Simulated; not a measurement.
The numbers below are computed, except where a source is named.
Species: Pd IV. Configuration: [Kr] 4d7.

Code: a radial shooting solver on a logarithmic mesh with Libxc functionals. Model: scalar-relativistic Kohn-Sham, LDA (Slater exchange, VWN5 correlation), spin-polarised, spherical densities, point nucleus; open shells are filled with parallel spins first (spin-orbit coupling, left out, can overturn this in heavy ions).

Energy parts (eV):
part                       energy
total                 -137113.285
kinetic                142187.769
electron-nucleus      -329706.003
Hartree                 54154.616
exchange-correlation    -3749.667

Orbitals (lengths in bohr, moments of r in powers of bohr):
| orbital | occ. | eigenvalue (eV) | <r> |
|---|---|---|---|
| 1s up | 1 | -24177.25 | 0.03188 |
| 1s down | 1 | -24177.24 | 0.03188 |
| 2s up | 1 | -3566.820 | 0.1385 |
| 2s down | 1 | -3566.255 | 0.1385 |
| 2p up | 3 | -3204.252 | 0.1207 |
| 2p down | 3 | -3203.806 | 0.1207 |
| 3s up | 1 | -676.7624 | 0.3800 |
| 3s down | 1 | -676.3659 | 0.3799 |
| 3p up | 3 | -557.6295 | 0.3792 |
| 3p down | 3 | -557.1989 | 0.3791 |
| 3d up | 5 | -367.8774 | 0.3579 |
| 3d down | 5 | -367.3065 | 0.3577 |
| 4s up | 1 | -127.0724 | 0.9376 |
| 4s down | 1 | -124.8436 | 0.9365 |
| 4p up | 3 | -92.5375 | 1.023 |
| 4p down | 3 | -90.2583 | 1.023 |
| 4d up | 5 | -42.8253 | 1.302 |
| 4d down | 2 | -40.6379 | 1.314 |
| 5s up | 0 | -31.3564 | 2.348 |
| 5s down | 0 | -30.2574 | 2.390 |
| 5p up | 0 | -23.6448 | 2.722 |
| 5p down | 0 | -22.8448 | 2.783 |

The highest occupied level is 4d down at -40.638 eV. For comparison, the ionisation energy in NIST's Atomic Spectra Database is 46 eV (theoretical). In exact Kohn-Sham theory the highest level is minus the ionisation energy, but local and semilocal functionals leave it too shallow, through self-interaction and a potential that decays too fast; potentials with the right tail come closer. Summed over all electrons, <r^2> = 26.26 bohr^2, which gives a Langevin (diamagnetic) susceptibility term of -20.8 x 10^-6 cm^3/mol. The density falls to 0.001 e/bohr^3 at r = 3.12 bohr.

The calculation behind this took 0.28 s of wall time on one thread of Arm Neoverse N1. The host was shared with other jobs, which can slow a run.
